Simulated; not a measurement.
Basis-set extrapolation for CH8AlB2N, SMILES `B[CH]([AlH2])BN` (PBE0-D4/def2-TZVP geometry, frozen core). Multiplicity 1, RHF reference.

|  | def2-TZVPP | def2-QZVPP |
| --- | --- | --- |
| HF | -388.354291 | -388.368675 |
| MP2 correlation | -0.681280 | -0.725748 |
| CCSD(T) correlation | -0.762934 | not run |

Energies in hartree. Use E(X) = E(∞) + A·exp(−7.88·√X) for Hartree–Fock and E(X) = E(∞) + B·X^(−2.97) for correlation, with X = 3 and 4, and add CCSD(T) minus MP2 of the smaller set to the MP2 limit.

**Question.** What is the CCSD(T) energy at the basis-set limit?

**Answer.** HF limit: -388.368675 + (-0.014384) × 0.13774 = -388.37066. MP2 limit: -0.725748 + (-0.044468) × 0.74074 = -0.75869. Higher-order term: -0.762934 − (-0.681280) = -0.08165. Total: -389.21100 hartree, 58.8 kcal/mol below CCSD(T)/def2-TZVPP.

Wall-clock times of runs on this molecule (13 atoms): PBE0-D4/def2-TZVPP single point, 5.5 s; CCSD(T)/def2-TZVPP single point, 3.6 min. They ran on 4 threads of AMD EPYC 7R43. The hosts were shared, so the times are rough. The program was a development build.
